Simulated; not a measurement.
Results of a calculation; reference values are marked as such.
Problem. These are the eigenvalues of the occupied orbitals of an atom or ion with whole-number occupations (eV). Level of theory: Dirac Kohn-Sham, PBE, spin-unpolarised, spherical densities, finite nucleus; Fermi nuclear charge, rms radius of each element as measured or else 0.836 A^(1/3) + 0.57 fm (a radial shooting solver on a logarithmic mesh with Libxc functionals).

orbital  eigenvalue
1s1/2     -95405.97
2s1/2     -19146.53
2p1/2     -18507.91
2p3/2     -16049.26
3s1/2     -6356.375
3p1/2     -6072.879
3p3/2     -5503.402
3d3/2     -5048.863
3d5/2     -4927.423
4s1/2     -2955.199
4p1/2     -2830.556
4p3/2     -2645.625
4d3/2     -2450.447

Which element is it, and in what charge state? The configuration may be excited. Open shells, if any, fill j = l - 1/2 first.

Solution. Z = 84, polonium, charge +47: Po47+ in [Kr] 4d1. The list shows which subshells hold electrons but not how many an open one holds; the 1s level, -3506.1 hartree, gives Z - s = 83.7 by -(Z - s)^2/2, which with screening and relativity narrows Z to a few neighbours, and the depths of the outer levels then fix element, charge and occupations together.

Time and hardware: the run behind this took 0.1 s of wall time on one thread (processor not recorded).
